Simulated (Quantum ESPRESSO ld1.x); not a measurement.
The table gives one normalised radial function P(r) = r R(r) (large component) of Cf79+ in [Ar] 3d1 (r in bohr). All-electron calculation, Dirac Kohn-Sham, LDA (Slater exchange, VWN5 correlation), spin-unpolarised, spherical densities, point nucleus; open shells fill j = l - 1/2 first. Program: ld1.x of Quantum ESPRESSO 7.5.

| r | P |
|---|---|
| 0.0008145 | 0.3966 |
| 0.001158 | 0.4847 |
| 0.001647 | 0.5805 |
| 0.002341 | 0.6742 |
| 0.003329 | 0.7466 |
| 0.004734 | 0.7651 |
| 0.006731 | 0.6813 |
| 0.009495 | 0.4462 |
| 0.0135 | 0.0137 |
| 0.0192 | -0.5626 |
| 0.0273 | -1.0515 |
| 0.03881 | -1.0188 |
| 0.05519 | -0.1122 |
| 0.07848 | 1.2236 |
| 0.1107 | 1.4267 |
| 0.1574 | -0.4643 |
| 0.2238 | -2.3672 |
| 0.3182 | -1.7916 |
| 0.4525 | -0.4334 |
| 0.6434 | -0.0268 |

Which n and l does it have? It may be an empty orbital.

Answer. n = 4, l = 0: the number of nodes gives n - l - 1 = 3, the rise at small r points to l (this Dirac orbital starts as r^gamma with gamma = sqrt((l + 1)^2 - (Z/c)^2) = 0.70; the j = 1/2 orbital of l + 1 starts with the same power, but with a smaller coefficient, and then steepens), and the extent must fit the shell. The curve is that of 4s1/2. 4s1/2 (empty): eigenvalue -6653.5 eV, 3 radial nodes at r = 0.0136, 0.0569, 0.147 bohr, <r> = 0.242 bohr, 90 % of the charge inside 0.343 bohr.

Timing: the calculation behind this took 0.63 s of wall time on one thread (processor not recorded).
